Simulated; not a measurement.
Reactions of `B[SiH](Cl)BN`.

Gas-phase electronic energies from the program, PBE0-D4/def2-TZVP geometries. CBS: MP2 limit from def2 TZ/QZ plus the TZ coupled-cluster correction, frozen cores. This one scheme is used for every species, atoms too. Functionals use def2-TZVPP. Open shells (•) are unrestricted, without spin–orbit coupling. Spin–orbit coupling would lower the free atoms: a little for B, Cl, Si. One conformer a species, not always the lowest. Close contacts that the SMILES don't draw, and that count in the energies: Cl···B 2.18 Å in `B[SiH](N)Cl`; Cl···B 2.37 Å in `BC(=O)CCl`.

```csv
reaction,r2SCAN-D4 (kcal/mol),ωB97M-V (kcal/mol),HF/CBS(def2) (kcal/mol),MP2/CBS(def2) (kcal/mol)
`B[SiH](Cl)BN` + `NC=O` → `NBNC=O` + `B[SiH2]Cl`,-17.6,-19.1,-24.9,-19.5
`B[SiH](Cl)BN` + H₂ → `NB[SiH2]Cl` + BH₃,-2.8,-5.6,-13.8,-5.2
`B[SiH](Cl)BN` → 2 B• + Cl• + 6 H• + N• + Si•,898.2,898.4,674.4,900.0
`B[SiH](Cl)BN` + `OCF` → `NBOCF` + `B[SiH2]Cl`,-26.3,-27.7,-34.4,-27.4
`B[SiH](Cl)BN` + NH₃ → `B[SiH](N)Cl` + `BN`,-15.4,-16.1,-9.7,-15.9
`B[SiH](Cl)BN` + `CBS` → `BSBC` + `NB[SiH2]Cl`,-18.3,-19.1,-21.1,-21.2
`B[SiH](Cl)BN` + H–F → `NBF` + `B[SiH2]Cl`,-32.7,-33.6,-42.4,-31.4
`B[SiH](Cl)BN` + H₂O → `NBO` + `B[SiH2]Cl`,-27.5,-28.7,-35.7,-27.4
`B[SiH](Cl)BN` + `O=CCCl` → `BC(=O)CCl` + `NB[SiH2]Cl`,-4.6,-4.3,-0.3,-3.9
`B[SiH](Cl)BN` + H₂ → `B[SiH2]Cl` + `BN`,-2.9,-5.4,-14.2,-4.3
```

Give the CCSD(T)/CBS values in the same order. (An estimate is asked.)

Computed: -18.8, -5.0, 889.0, -26.6, -13.3, -19.3, -31.2, -26.7, -2.9, -4.6 kcal/mol.

Largest T1 diagnostic: 0.016, for `NC=O`.

Wall-clock times of runs on species here (2 to 11 atoms): PBE0-D4/def2-TZVPP single point (20 runs), 0.05 to 5.5 s each; B97M-V/def2-TZVPP single point (19 runs), 0.15 to 20 s each; PBE0-D4/def2-TZVP relaxation (20 runs), 0.15 to 46 s each; PBE0-D4/def2-TZVP vibrational analysis (19 runs), 0.15 s to 5.3 min each. They ran on 2 to 4 threads of various AMD EPYC, Arm Neoverse and Intel Xeon processors (where recorded). Some hosts were shared, and the program was a development build.
